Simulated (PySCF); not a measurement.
Ligands exchanged one at a time, In OCH3-N(CH3)2. All species are isolated molecules in the gas phase. One relaxed conformer stands for each flexible species; it need not be the lowest. Strings in code marks are SMILES.

All values below come from PBE-D3(BJ)/def2-TZVP // PBE0-D4/def2-SVP (PySCF). Excitations are Tamm–Dancoff values on a coarser integration grid. The basis has no diffuse functions, so Rydberg states are missing or too high.

```json
[
 {"species": "0 of 3 OCH3 replaced by N(CH3)2 (`C[O][In]([O]C)[O]C`)", "T1 excitation (TDA) (eV)": "3.03", "HOMO (eV)": "-6.07"},
 {"species": "1 of 3 OCH3 replaced by N(CH3)2 (`C[N]([In]([O]C)[O]C)C`)", "T1 excitation (TDA) (eV)": "2.35", "HOMO (eV)": "-4.94"},
 {"species": "2 of 3 OCH3 replaced by N(CH3)2 (`[N](C)(C)[In]([N](C)C)[O]C`)", "T1 excitation (TDA) (eV)": "___", "HOMO (eV)": "-4.55"},
 {"species": "3 of 3 OCH3 replaced by N(CH3)2 (`[N]([In]([N](C)C)[N](C)C)(C)C`)", "T1 excitation (TDA) (eV)": "2.62", "HOMO (eV)": "___"}
]
```

Task: Complete the blanks.

Result: 
- 2 of 3 OCH3 replaced by N(CH3)2 (`[N](C)(C)[In]([N](C)C)[O]C`), T1 excitation (TDA) (eV): 2.41
- 3 of 3 OCH3 replaced by N(CH3)2 (`[N]([In]([N](C)C)[N](C)C)(C)C`), HOMO (eV): -4.39
